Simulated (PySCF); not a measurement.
C2H6N, doublet, at a GFN2-xTB geometry; CCSD/6-31G (PySCF).

This input is right and runs as meant.

Here is a job for PySCF.
```python
from pyscf import gto, scf, cc

mol = gto.M(
    atom='''
C     1.188537   -0.424238   -0.004752
C     0.118637    0.590500   -0.003567
N    -1.212300   -0.050011    0.007199
H     1.483450   -0.892957    0.915867
H     1.456114   -0.917577   -0.921124
H     0.156730    1.218604   -0.896965
H     0.167531    1.227693    0.882641
H    -1.304807   -0.639290    0.829147
H    -1.315965   -0.643969   -0.810038
''',
    basis='6-31g',
    charge=0,
    spin=1,
    verbose=5,
)

mf = scf.UHF(mol)
mf.kernel()

mycc = cc.CCSD(mf)
mycc.kernel()
print('E(CCSD) = %.10f' % mycc.e_tot)
```

It converges to -133.86927 Eh.

Edit:
```diff
     atom='''
-C     1.188537   -0.424238   -0.004752
-C     0.118637    0.590500   -0.003567
-N    -1.212300   -0.050011    0.007199
-H     1.483450   -0.892957    0.915867
-H     1.456114   -0.917577   -0.921124
-H     0.156730    1.218604   -0.896965
-H     0.167531    1.227693    0.882641
-H    -1.304807   -0.639290    0.829147
-H    -1.315965   -0.643969   -0.810038
+C     1.18853712   -0.42423795   -0.00475233
+C     0.11863727    0.59050040   -0.00356732
+N    -1.21229979   -0.05001142    0.00719856
+H     1.48344962   -0.89295660    0.91586697
+H     1.45611355   -0.91757714   -0.92112399
+H     0.15672993    1.21860401   -0.89696538
+H     0.16753083    1.22769330    0.88264099
+H    -1.30480657   -0.63928977    0.82914715
 ''',
```

**Question.** Predict the outcome of the edited job.

**Answer.** The line of atom 9 (H) was lost. The program stops before any SCF cycle: `RuntimeError: Electron number 24 and spin 1 are not consistent`.

Edit:
```diff
 mf = scf.UHF(mol)
+mf.max_cycle = 2
 mf.kernel()
```

**Question.** What does the program do after this edit?

**Answer.** The correlated step ran on an unconverged SCF. The run doesn't converge: `SCF not converged.`.

Edit:
```diff
     atom='''
-C     1.188537   -0.424238   -0.004752
-C     0.118637    0.590500   -0.003567
-N    -1.212300   -0.050011    0.007199
-H     1.483450   -0.892957    0.915867
-H     1.456114   -0.917577   -0.921124
-H     0.156730    1.218604   -0.896965
-H     0.167531    1.227693    0.882641
-H    -1.304807   -0.639290    0.829147
-H    -1.315965   -0.643969   -0.810038
+C     2.24600965   -0.80169354   -0.00898060
+C     0.22419195    1.11588403   -0.00674126
+N    -2.29091458   -0.09450789    0.01360331
+H     2.80331350   -1.68744342    1.73073774
+H     2.75165582   -1.73396949   -1.74067207
+H     0.29617664    2.30282783   -1.69501891
+H     0.31658739    2.32000410    1.66794974
+H    -2.46572706   -1.20808258    1.56686103
+H    -2.48681391   -1.21692417   -1.53074967
 ''',
```

**Question.** What does the program do after this edit?

**Answer.** Coordinates in bohr were typed where the program reads ångström. The run doesn't converge: `UCCSD not converged`.
